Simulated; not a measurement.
The first iterations of a band of H2Se + H4OSi (9 atoms, charge 0, multiplicity 1).

Level of theory: UKS PBE-D4/def2-SVP.

```yaml
movable_images: 7
climbing_image: yes
spring: 5.0 eV/Å²
optimiser: quadratic models (default)
start_path: through a guess of the saddle point
force_threshold: 0.03 eV/Å
iteration_limit: 60
end_points: relaxed
```

Image 0:

```xyz
9
Properties=species:S:1:pos:R:3
Si -1.106 -0.894 0.354
H -0.145 -1.590 -0.586
H -2.456 -1.535 0.223
H -0.586 -1.126 1.754
O -1.307 0.728 -0.012
H 2.217 0.178 0.061
Se 1.997 1.628 -0.172
H -0.459 1.227 0.006
H 1.845 1.385 -1.628
```

Image 8:

```xyz
9
Properties=species:S:1:pos:R:3
Si -0.628 0.178 0.251
H 1.554 -2.799 -0.099
H -0.993 -0.837 -0.785
H -0.385 -0.453 1.596
O -1.908 1.263 0.242
H 1.729 -2.059 -0.224
Se 1.408 1.158 -0.204
H -1.787 2.042 0.815
H 1.010 1.508 -1.592
```

| iteration | highest image above the first end (eV) | largest band force component (eV/Å) |
| --- | --- | --- |
| 1 | 3.831 | 14.742 |
| 2 | 1.923 | 2.861 |
| 3 | 1.426 | 1.454 |
| 4 | 1.687 | 1.235 |
| 5 | 1.633 | 0.935 |
| 6 | 1.597 | 1.322 |

Task: Does the band converge within its limit, and where does its top end?

Result: The run converged. It ended after 18 iterations with the highest image 1.477 eV above the first end. A vibrational analysis at the climbing image gives one clearly imaginary mode, 879i cm⁻¹: a first-order saddle point. The orbitals stay closed-shell, which can raise the energy where a bond breaks towards radicals; this wasn't checked here.

The run took 5.3 min on 2 threads of Arm Neoverse V1 (shared host), peak memory 0.16 GiB.
